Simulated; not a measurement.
Nudged elastic band run: F3H3OSTi

Input file:

```yaml
crystal:
  periodic: [false, false, false]
  atoms:
    - { symbol: Ti, position_ang: [-0.050559, -0.04873, 0.069616] }
    - { symbol: O, position_ang: [-0.331954, -0.092499, 1.8276] }
    - { symbol: H, position_ang: [-0.883113, 0.528811, 2.316174] }
    - { symbol: F, position_ang: [1.548918, 0.461693, -0.402913] }
    - { symbol: F, position_ang: [-1.034487, 1.309324, -0.38015] }
    - { symbol: F, position_ang: [-0.787532, -1.358265, -0.827351] }
    - { symbol: S, position_ang: [1.541093, -2.412497, 0.912924] }
    - { symbol: H, position_ang: [0.430116, -3.177075, 0.972449] }
    - { symbol: H, position_ang: [1.417419, -2.024863, 2.200451] }
basis:
  gaussian: { orbitals: def2-SVP }
hamiltonian:
  xc: pbe0
  dispersion: d4
neb:
  order_check: false
  images: 5
  f_tol: 0.05
  max_iterations: 60
  final_atoms:
    - { symbol: Ti, position_ang: [0.10351227, -0.54083623, -0.03118313] }
    - { symbol: O, position_ang: [0.43914123, 0.16978344, 2.07001632] }
    - { symbol: H, position_ang: [-0.39274643, 0.29472181, 2.54432173] }
    - { symbol: F, position_ang: [1.56813302, 0.33038786, -0.36757045] }
    - { symbol: F, position_ang: [-1.35210327, 0.37998049, 0.28194874] }
    - { symbol: F, position_ang: [-0.24516604, -1.25589796, -1.56969369] }
    - { symbol: S, position_ang: [0.36380781, -2.54161957, 1.11014735] }
    - { symbol: H, position_ang: [0.33776069, -3.31687024, 0.00406892] }
    - { symbol: H, position_ang: [1.02756172, -0.3337506, 2.6467442] }
  initial_path:
    images:
      - { positions_ang: [[-0.050559, -0.04873, 0.069616], [-0.331954, -0.092499, 1.8276], [-0.883113, 0.528811, 2.316174], [1.548918, 0.461693, -0.402913], [-1.034487, 1.309324, -0.38015], [-0.787532, -1.358265, -0.827351], [1.541093, -2.412497, 0.912924], [0.430116, -3.177075, 0.972449], [1.417419, -2.024863, 2.200451]] }
      - { positions_ang: [[-0.0318165, -0.03148447, 0.04691886], [-0.22247424, -0.06299591, 1.97556508], [-0.89385987, 0.2581339, 2.4121327], [1.61054835, 0.30739633, -0.46891034], [-0.97249457, 1.37328466, -0.45567375], [-0.81135399, -1.40063043, -0.75689021], [1.49535837, -2.32315147, 0.89260713], [0.49185213, -3.21625668, 0.89097826], [1.18414132, -1.71839693, 2.15207227]] }
      - { positions_ang: [[-0.01307401, -0.01423895, 0.02422173], [-0.11299448, -0.03349282, 2.12353016], [-0.90460674, -0.01254321, 2.50809141], [1.67217869, 0.15309966, -0.53490768], [-0.91050214, 1.43724532, -0.5311975], [-0.83517598, -1.44299585, -0.68642942], [1.44962375, -2.23380595, 0.87229026], [0.55358826, -3.25543835, 0.80950753], [0.95086364, -1.41193086, 2.10369353]] }
      - { positions_ang: [[0.00566849, 0.00300658, 0.00152459], [-0.00351472, -0.00398973, 2.27149524], [-0.9153536, -0.28322031, 2.60405011], [1.73380904, -0.001197, -0.60090502], [-0.8485097, 1.50120599, -0.60672126], [-0.85899796, -1.48536128, -0.61596864], [1.40388912, -2.14446042, 0.85197339], [0.61532439, -3.29462003, 0.72803679], [0.71758596, -1.10546479, 2.0553148]] }
      - { positions_ang: [[0.03828308, -0.17827436, -0.00937798], [0.14403727, 0.05393466, 2.2043356], [-0.74115121, -0.09057293, 2.58414065], [1.6785837, 0.10933128, -0.52312683], [-1.01637423, 1.12746415, -0.31049793], [-0.65438732, -1.40887351, -0.93387699], [1.05719535, -2.27684681, 0.93803137], [0.52280315, -3.30203676, 0.48671417], [0.82091121, -0.84822673, 2.25245793]] }
      - { positions_ang: [[0.07089767, -0.3595553, -0.02028055], [0.29158925, 0.11185905, 2.13717596], [-0.56694882, 0.10207444, 2.56423119], [1.62335836, 0.21985957, -0.44534864], [-1.18423875, 0.75372232, -0.01427459], [-0.44977668, -1.33238573, -1.25178534], [0.71050158, -2.40923319, 1.02408936], [0.43028192, -3.3094535, 0.24539155], [0.92423647, -0.59098867, 2.44960107]] }
      - { positions_ang: [[0.10351227, -0.54083623, -0.03118313], [0.43914123, 0.16978344, 2.07001632], [-0.39274643, 0.29472181, 2.54432173], [1.56813302, 0.33038786, -0.36757045], [-1.35210327, 0.37998049, 0.28194874], [-0.24516604, -1.25589796, -1.56969369], [0.36380781, -2.54161957, 1.11014735], [0.33776069, -3.31687024, 0.00406892], [1.02756172, -0.3337506, 2.6467442]] }
```

Run as:

```bash
$ dft run input.yaml --threads 4 --pin off --max-ram 5120MiB --backend cpu --events-out ev --progress --plain --runs-dir out
```

Output, in part (warnings, iteration lines, the closing report on the highest movable image, with atoms numbered from 0):

```
NEB end point (image 0): max|allowed force component| = 2.417e-2 eV/Å (the criterion of neb.relax_end_points is 1.000e-2)
NEB end point (image 6): max|allowed force component| = 7.091e-3 eV/Å (the criterion of neb.relax_end_points is 1.000e-2)
NEB iter   1: max|band force component| = 6.603e0 eV/Å  barrier→ = 2.8344 eV  barrier← = 2.8752 eV  Δτ_max = 0.2000 Å  (229 SCF iters)
NEB iter   2: max|band force component| = 1.675e0 eV/Å  barrier→ = 1.5831 eV  barrier← = 1.6239 eV  Δτ_max = 0.2000 Å  (200 SCF iters)
NEB iter   3: max|band force component| = 1.332e0 eV/Å  barrier→ = 0.9704 eV  barrier← = 1.0112 eV  Δτ_max = 0.2000 Å  (193 SCF iters)
NEB iter   4: max|band force component| = 1.097e0 eV/Å  barrier→ = 0.7266 eV  barrier← = 0.7674 eV  Δτ_max = 0.2000 Å  (181 SCF iters)
NEB iter   5: max|band force component| = 1.257e0 eV/Å  barrier→ = 0.6604 eV  barrier← = 0.7012 eV  Δτ_max = 0.0993 Å  (192 SCF iters)
NEB iter   6: max|band force component| = 7.310e-1 eV/Å  barrier→ = 0.7051 eV  barrier← = 0.7459 eV  CI = image 2  Δτ_max = 0.1966 Å  (176 SCF iters)
NEB iter   7: max|band force component| = 4.507e-1 eV/Å  barrier→ = 0.6571 eV  barrier← = 0.6979 eV  CI = image 2  Δτ_max = 0.0564 Å  (180 SCF iters)
NEB iter   8: max|band force component| = 2.830e-1 eV/Å  barrier→ = 0.6174 eV  barrier← = 0.6582 eV  CI = image 2  Δτ_max = 0.1415 Å  (174 SCF iters)
NEB iter   9: max|band force component| = 3.982e-1 eV/Å  barrier→ = 0.6371 eV  barrier← = 0.6779 eV  CI = image 2  Δτ_max = 0.0696 Å  (181 SCF iters)
NEB iter  10: max|band force component| = 2.042e-1 eV/Å  barrier→ = 0.6165 eV  barrier← = 0.6573 eV  CI = image 2  Δτ_max = 0.0422 Å  (178 SCF iters)
NEB iter  11: max|band force component| = 1.053e-1 eV/Å  barrier→ = 0.6145 eV  barrier← = 0.6553 eV  CI = image 2  Δτ_max = 0.0358 Å  (180 SCF iters)
NEB iter  12: max|band force component| = 1.019e-1 eV/Å  barrier→ = 0.6125 eV  barrier← = 0.6533 eV  CI = image 2  Δτ_max = 0.0197 Å  (173 SCF iters)
NEB iter  13: max|band force component| = 4.977e-2 eV/Å  barrier→ = 0.6113 eV  barrier← = 0.6521 eV  CI = image 2  Δτ_max = 0.0000 Å  (332 SCF iters)
Total energy: -44170.55541402 eV, -1623.2379715875 hartree
Atom 0 at     0.158463    -0.247041    -0.000956 Å, force     0.008882    -0.001929     0.009168 eV/Å
Atom 1 at     0.015483    -0.212895     1.941323 Å, force    -0.040668    -0.034811     0.021556 eV/Å
Atom 2 at    -0.669004     0.230716     2.459605 Å, force     0.013375     0.019443     0.011745 eV/Å
Atom 3 at     1.576279     0.457851    -0.678077 Å, force    -0.000746     0.002772    -0.016180 eV/Å
Atom 4 at    -1.011873     1.042596    -0.013452 Å, force     0.010351     0.005025    -0.010708 eV/Å
Atom 5 at    -0.630518    -1.378023    -1.047157 Å, force    -0.000327    -0.000558    -0.001359 eV/Å
Atom 6 at     1.426682    -2.294110     1.111297 Å, force     0.003925     0.010214    -0.004284 eV/Å
Atom 7 at     0.391118    -3.126372     0.862726 Å, force     0.001987    -0.004069     0.003813 eV/Å
Atom 8 at     0.593271    -1.286822     2.053490 Å, force     0.003221     0.003915    -0.013752 eV/Å
Dipole moment:    -0.360804    -0.036252     0.525969 e Å
```

The run converged. A vibrational analysis at the climbing image gives one clearly imaginary mode, 1008i cm⁻¹: a first-order saddle point. The orbitals stay closed-shell, which can raise the energy where a bond breaks towards radicals; this wasn't checked here.

Final band (atoms are numbered from 1 in the order of the input):

```tsv
image	path coordinate (Å)	energy (kcal/mol)	S7–H9 (Å)	O2–H9 (Å)
0	0.00	0.0	1.35	2.63
1	0.75	2.4	1.36	1.92
2	1.50	14.1	1.61	1.22
3	2.21	6.1	2.19	0.98
4	2.93	3.0	2.35	0.97
5	3.64	0.0	2.54	0.97
6	4.36	-0.9	2.77	0.97
```

Time of the run: 67 s on 4 threads of AMD EPYC 9R45 96-Core Processor (Zen 5), on a shared host, peak memory 0.38 GiB.
